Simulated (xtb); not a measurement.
Cl₃La, triplet, at a GFN2-xTB geometry (such geometries of metal compounds can be far from the true shape) (the multiplicity is a formal guess), atoms displaced at random by about 0.06 Å a coordinate; GFN2-xTB in xtb.

A correct input:

Here is a job for xtb.
```
$ xtb mol.xyz --gfn 2 --chrg 0 --uhf 2 --opt --json

# file mol.xyz
4

La    -0.02131728    -0.31055663    -0.60640659
Cl    -2.00250243    -0.74277820     0.57318669
Cl     0.35798684     2.08724599     0.29794157
Cl     1.54848323    -0.29565639     1.36633288
```

It converges to -14.97207 Eh.

Edit:
```diff
-$ xtb mol.xyz --gfn 2 --chrg 0 --uhf 2 --opt --json
+$ xtb mol.xyz --gfn 2 --chrg 0 --uhf 2 --opt --gnf2 --json
```

Question: What happens when this is run?

Answer: An option is misspelt. The program ignores the option; the run is otherwise unchanged.

Edit:
```diff
-$ xtb mol.xyz --gfn 2 --chrg 0 --uhf 2 --opt --json
+$ xtb mol.xyz --gfn 2 --chrg 0 --uhf 2 --opt --cycles 2 --json
```

Question: Predict the outcome of the edited job.

Answer: --cycles 2 stops the optimiser early. The run doesn't converge: `*** FAILED TO CONVERGE GEOMETRY OPTIMIZATION IN 2 ITERATIONS ***`.

Edit:
```diff
-$ xtb mol.xyz --gfn 2 --chrg 0 --uhf 2 --opt --json
+$ xtb mol.xyz --gfn 3 --chrg 0 --uhf 2 --opt --json
```

Question: What happens when this is run?

Answer: --gfn 3 names no method. The program accepts it and gives the same energy as the correct input, -14.97207 Eh, so here the slip does no harm.
